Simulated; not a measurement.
Compare A (`FC1=CCC1(F)F`) with its isomer B (`FC1=C(F)C(F)C1`).

Isolated molecules relaxed with PBE0-D4/def2-TZVP; ΔE leaves out vibrations. CCSD(T)/CBS adds triple-zeta CCSD(T) − MP2 to the extrapolated MP2 energy (def2 sets, frozen cores). DFT in def2-TZVPP. B3LYP here is the variant with VWN-RPA as its local correlation; programs differ in this.

Task: Which is lower in electronic energy at CCSD(T)/CBS, and by how much? (Estimate.)

Result: the program gave: A, by 8.3 kcal/mol.

Task: Give E(B) − E(A) in kcal/mol with HF/def2-TZVPP, PBE-D4, CCSD(T)/def2-SVP, B3LYP, LDA (SPW92), MP2/def2-TZVPP, PBE0-D4. (Estimate.)

Result: Computed: HF/def2-TZVPP 9.1, PBE-D4 6.0, CCSD(T)/def2-SVP 9.7, B3LYP 6.8, LDA (SPW92) 6.4, MP2/def2-TZVPP 8.0, PBE0-D4 6.8. None reverses the order clearly.

Task: Does the order hold for the free energy at 298.15 K (harmonic terms from PBE0-D4)? (Estimate.)

Result: the program gave: Yes: G(B) − G(A) = +8.5 kcal/mol.

Largest T1 diagnostic: 0.012.

From BLYP to BHLYP (50 % exact exchange), in def2-TZVPP and without D4, E(B) − E(A) moves by +1.7 kcal/mol. Leaving LDA and LC-ωPBE aside and taking each functional with its dispersion term where it has one, the values, not all of them listed here, spread over 2.3 kcal/mol, from PBE-D4 to ωB97M-V.

Wall times of runs on species here (10 atoms): PBE-D4/def2-TZVPP single point (2 runs), 2.6 s each; B97M-V/def2-TZVPP single point (2 runs), 9.5 to 10 s each; CCSD(T)/def2-SVP single point (2 runs), 12 to 13 s each; CCSD(T)/def2-TZVPP single point (2 runs), 5.6 to 6 min each. They ran on 4 threads of Arm Neoverse V1. The hosts were shared, so the times are rough. The program was a development build.
